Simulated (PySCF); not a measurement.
Job file and geometry (Å, from GFN2-xTB) of an NMR shielding run on `InChI=1S/C2H6GeO3Si/c3-7-5-1-2(4)6-7/h7H,1H2,3H3/t7-/m1/s1`, GIAO PBE0/pcSseg-1 NMR shielding, non-relativistic, gas phase in PySCF; density fitting, a coarse starting grid and PySCF grid level 2 are the driver's defaults:

```
$ OMP_NUM_THREADS=1 python probes_run.py task.json out

{"job": {"kind": "nmr", "xc": "PBE0", "basis": "pcSseg-1"}, "charge": 0, "multiplicity": 1}
O     -2.458122     0.436935    -1.870189
C     -1.642633     0.401098    -1.000368
C     -1.911425     0.019597     0.449665
O     -0.700576     0.010640     1.138705
Si     0.507879     0.647588     0.243112
Ge     2.323828    -0.763136     0.071879
O     -0.361982     0.699223    -1.171099
H     -2.595130     0.755907     0.883874
H     -2.377732    -0.967828     0.501271
H      0.747249     2.050923     0.580465
H      3.013310    -0.722122    -1.251523
H      2.083746    -2.213995     0.347884
H      3.367199    -0.354345     1.058597
```

Q: What does the program print?

A: 
```
coarse grid: 54560 points
cycle   1  E = -2670.8246299410  dE =  7.609e-01  |g| = 1.390e+00  |ddm| = 3.549e+00
cycle   2  E = -2670.3428950226  dE =  4.817e-01  |g| = 2.110e+00  |ddm| = 2.300e+00
cycle   3  E = -2671.0573434613  dE = -7.144e-01  |g| = 3.914e-01  |ddm| = 1.656e+00
cycle   4  E = -2671.0808682103  dE = -2.352e-02  |g| = 1.362e-01  |ddm| = 3.114e-01
cycle   5  E = -2671.0837325351  dE = -2.864e-03  |g| = 3.730e-02  |ddm| = 1.051e-01
cycle   6  E = -2671.0839316182  dE = -1.991e-04  |g| = 7.285e-03  |ddm| = 2.705e-02
cycle   7  E = -2671.0839389488  dE = -7.331e-06  |g| = 1.306e-03  |ddm| = 6.104e-03
final grid: 113240 points
cycle   8  E = -2671.0839678357  dE =  4.654e-07  |g| = 2.193e-03  |ddm| = 3.270e-03
cycle   9  E = -2671.0839656303  dE =  2.205e-06  |g| = 4.177e-03  |ddm| = 4.399e-03
cycle  10  E = -2671.0839686486  dE = -3.018e-06  |g| = 3.784e-04  |ddm| = 2.853e-03
cycle  11  E = -2671.0839686710  dE = -2.242e-08  |g| = 5.180e-05  |ddm| = 2.755e-04
cycle  12  E = -2671.0839686715  dE = -4.711e-10  |g| = 1.674e-05  |ddm| = 5.051e-05
converged SCF energy = -2671.0839686715

GIAO shielding tensors (ppm)
atom      isotropic    diamagn.    paramagn.     s11        s22        s33       span
  0 O     -105.904     396.335    -502.240   -412.306   -236.982    331.575    743.881
  1 C       12.601     247.756    -235.155    -86.787     57.963     66.628    153.416
  2 C      122.685     247.559    -124.874    102.875    106.480    158.700     55.826
  3 O      308.645     398.493     -89.848    265.603    293.159    367.172    101.569
  4 Si     320.931     880.281    -559.350    253.767    338.314    370.713    116.946
  5 Ge    1720.871    2759.662   -1038.790   1680.328   1737.759   1744.527     64.199
  6 O      116.252     400.809    -284.557    -79.418    203.664    224.509    303.927
  7 H       27.352      26.927       0.424     22.936     26.105     33.013     10.077
  8 H       27.243      28.155      -0.912     23.030     26.080     32.619      9.589
  9 H       25.810      28.628      -2.818     22.155     23.434     31.841      9.686
 10 H       28.522      29.869      -1.347     21.883     23.032     40.651     18.768
 11 H       28.510      30.314      -1.804     21.808     23.214     40.506     18.698
 12 H       28.759      29.594      -0.835     22.404     22.887     40.985     18.581
```

Relativistic effects, spin–orbit coupling among them, are left out; they matter for Ge and for the light atoms bonded to it.

Size and cost of the density-fitted run: 180 basis functions, 51 s wall time on 1 thread of an Arm Neoverse N1, shared host; peak memory 0.86 GiB.
